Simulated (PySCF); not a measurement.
A species of formula C5H8N2 has this rotational fingerprint, computed with PBE0-D3(BJ)/def2-SVP geometry optimisation, gas phase (PySCF 2.14.0):

| Quantity | Value |
| --- | --- |
| Rotational constants | A = 7254, B = 2025, C = 1616 MHz |
| Dipole components | \|μa\| = 3.08 D, \|μb\| = 2.05 D, \|μc\| = 0.00 D |
| Inertial defect | -6.38 u·Å² |
| κ | -0.85 |

Problem. Which structure is it? (One computed conformer of each.)
A. `[CH3:1][CH2:2][n:3]1[cH:4][cH:5][n:6][cH:7]1` with C1–C2–N3–C4 -81° (1-ethylimidazole)
B. `[CH3:1][CH2:2][n:3]1[cH:4][cH:5][cH:6][n:7]1` with C1–C2–N3–C4 107° (1-ethylpyrazole)
C. `Cc1cn(C)cn1` (1,4-dimethylimidazole)

Solution. C. It is Cc1cn(C)cn1, an asymmetric top, point group Cs. The candidates at the same level (rigid rotor, commonest isotopes):

```csv
SMILES,A (MHz),B (MHz),C (MHz),μa (D),μb (D),μc (D),Δ (u·Å²),point group,rotor
Cc1cn(C)cn1,7254,2025,1616,3.08,2.05,0.00,-6.38,Cs,asymmetric top
CCn1cccn1,6814,2045,1755,1.16,1.97,0.09,-33.32,C1,asymmetric top
CCn1ccnc1,6862,1966,1724,3.99,0.94,0.79,-37.58,C1,near-prolate asymmetric top
```

`CCn1cccn1` has C 9 % too high; `CCn1ccnc1` has C 7 % too high. In the right answer the mirror of this Cs structure is the ab plane, so μc vanishes by symmetry. No structure here is proved a minimum.

Run times: 3 timed runs behind this (PBE0-D3(BJ)/def2-SVP geometry optimisation; inputs of 15 atoms) needed 52 s to 4.3 min of wall time each, on one thread of Intel Xeon at 2.8 GHz (where recorded). Some hosts were shared, so the times are rough.
